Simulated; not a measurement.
Reactions of CH$_{5}$FSeSi (`FC[Se][SiH3]`).

Calculated with an electronic-structure code (gas phase, PBE0-D4/def2-TZVP geometries, no zero-point term in ΔE). CCSD(T)/CBS is the MP2 limit (def2-TZVPP, def2-QZVPP) plus CCSD(T) − MP2 in def2-TZVPP, frozen cores. This one scheme is used for every species. For Se outer-core shells are correlated without core-valence functions, which leaves a few kJ/mol of doubt a bond. Scalar relativity is left out up to krypton. Each species was taken in one conformer, which may not be the lowest. Close contacts that the SMILES don't draw, and that count in the energies: Al···F 2.14 Å in `FC[BH][AlH2]`.

(1) Order these by ΔE at CCSD(T)/CBS, lowest first. (An estimate is asked.)
A. `FC[Se][SiH3]` + `CBSCC` → `CB[Se]CF` + `CCS[SiH3]`
B. `FC[Se][SiH3]` + CH₃NH₂ → `CNCF` + `[SiH3][SeH]`
C. `FC[Se][SiH3]` + `CCCO` → `OC[Se]CF` + `CC[SiH3]`
D. `FC[Se][SiH3]` + `C[Se][BH][AlH2]` → `C[Se][Se][SiH3]` + `FC[BH][AlH2]`
E. `FC[Se][SiH3]` + `BSBC` → `CBS[SiH3]` + `B[Se]CF`
F. `FC[Se][SiH3]` + `CC` → `CC[Se][SiH3]` + `CF`

Largest T1 diagnostic: 0.014, for `C[Se][BH][AlH2]`.

Results:

(1) B (-6.3 kcal/mol), E (-3.6 kcal/mol), F (-0.5 kcal/mol), A (+2.7 kcal/mol), D (+7.2 kcal/mol), C (+15.1 kcal/mol).

Wall-clock times of runs on species here (5 to 14 atoms): PBE0-D4/def2-TZVPP single point (19 runs), 0.55 to 7.5 s each; PBE0-D4/def2-TZVP vibrational analysis (14 runs), 7.5 s to 6.6 min each. They ran on 2 to 4 threads of various AMD EPYC, Arm Neoverse and Intel Xeon processors (where recorded). Some hosts were shared, so the times are rough. The program was a development build.
